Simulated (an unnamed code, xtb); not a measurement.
Molecule: ZnI, net charge 1, singlet state. SMILES: [Zn+][I]

Atoms: Zn1, I2. Bonds: Zn1-I2.

Optimised bond lengths (Å) and angles (degrees) at several levels: GFN-FF with xtb; HF/def2-TZVP with the unnamed code; MP2/def2-TZVP with the unnamed code.

| coordinate | GFN-FF | HF/def2-TZVP | MP2/def2-TZVP |
|---|---|---|---|
| Zn1-I2 | 2.614 | 2.410 | 2.379 |
